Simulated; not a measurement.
`C[CH2][In]([NH2])[SH]` + HBr → `[NH2][In]([SH])[Br]` + `CC`  (ligand exchange at the In–C bond)

Program: an electronic-structure code. Geometries: PBE0-D4/def2-TZVP. ΔE: electronic, gas phase. CCSD(T)/CBS adds triple-zeta CCSD(T) − MP2 to the extrapolated MP2 energy (def2 sets, frozen cores). This one scheme is used for every species. Functionals use def2-TZVPP. B3LYP here is the variant with VWN-RPA as its local correlation; programs differ in this. Elements past krypton have def2 core potentials. For Br, In outer-core shells are correlated without core-valence functions, which leaves a few kJ/mol of doubt a bond. Scalar relativity is left out up to krypton. Each species was taken in one conformer, which may not be the lowest.

`C[CH2][In]([NH2])[SH]`:

Z-matrix (Å, degrees):
```
C
C 1 1.522
H 1 1.095 2 111.3
H 1 1.093 2 111.9 3 -120.0
H 1 1.093 2 111.9 3 120.0
In 2 2.151 1 113.4 3 179.9
H 2 1.093 1 111.3 3 59.3
H 2 1.093 1 111.3 3 -59.2
S 6 2.404 2 118.5 1 0.7
N 6 2.019 2 127.8 1 -173.4
H 9 1.343 6 94.0 2 -177.3
H 10 1.009 6 119.0 2 -163.6
H 10 1.009 6 119.4 2 -24.6
```

HBr:

Z-matrix (Å, degrees):
```
Br
H 1 1.420
```

`[NH2][In]([SH])[Br]`:

Cartesian coordinates in Å:
```
N -0.663 -1.602 -0.059
In 0.228 0.189 0.080
S -0.173 2.032 -1.349
Br 2.042 0.410 1.739
H -1.603 -1.619 -0.426
H -0.614 -2.177 0.771
H 0.783 2.767 -0.756
```

`CC`:

Z-matrix (Å, degrees):
```
C
C 1 1.519
H 1 1.093 2 111.4
H 1 1.093 2 111.4 3 120.0
H 1 1.093 2 111.4 3 -120.0
H 2 1.093 1 111.4 3 180.0
H 2 1.093 1 111.4 3 -60.0
H 2 1.093 1 111.4 3 60.0
```

| level | ΔE (eV) |
| --- | --- |
| PBE-D4 | -1.63 |
| r2SCAN-D4 | -1.73 |
| PBE0-D4 | -1.71 |
| r2SCAN | -1.75 |
| B3LYP | -1.76 |
| CCSD/def2-TZVPP | -1.67 |
| HF/CBS(def2) | -2.03 |
| MP2/CBS(def2) | -1.67 |

Problem. What does CCSD(T)/CBS give? (Best estimate.)

Solution. The program gave: -1.66 eV. The listed levels differ from it by 0.03, -0.07, -0.05, -0.09, -0.10, -0.01, -0.37, -0.01 eV.

Largest T1 diagnostic among the species: 0.013.

In def2-TZVPP, CCSD(T) changes the Hartree–Fock value by +0.41 eV (the triples alone add +0.04 eV) and MP2 changes it by +0.40 eV. The D4 term adds +0.05 eV with B3LYP and +0.03 eV with PBE0; it sums over pairs of atoms, weighted by their polarisabilities, and B3LYP, whose exchange is more repulsive, gets the larger term. From PBE to PBE0 (25 % exact exchange), in def2-TZVPP and without D4, ΔE moves by −0.08 eV.

CCSD(T)/CBS has its own doubt, a few kJ/mol and more with outer-core shells, so smaller differences from it don't rank the levels.

Wall-clock times of runs on species here (2 to 13 atoms): PBE-D4/def2-TZVPP single point (4 runs), 0.55 to 4.4 s each on 2 to 4 threads, plus one NVIDIA H100 GPU for one of the runs; r2SCAN-D4/def2-TZVPP single point (4 runs), 1.1 to 6 s each on 2 to 4 threads, plus one NVIDIA H100 GPU for one of the runs; CCSD(T)/def2-TZVPP single point (4 runs), 0.89 s to 2.2 min each on 2 to 4 threads, plus one NVIDIA H100 GPU for one of the runs; PBE0-D4/def2-TZVP vibrational analysis (3 runs), 3.5 s to 1.8 min each on 2 to 4 threads. They ran on AMD EPYC 7R13 or Arm Neoverse V2 (where recorded). Some hosts and some GPUs were shared, so the times are rough. The program was a development build.
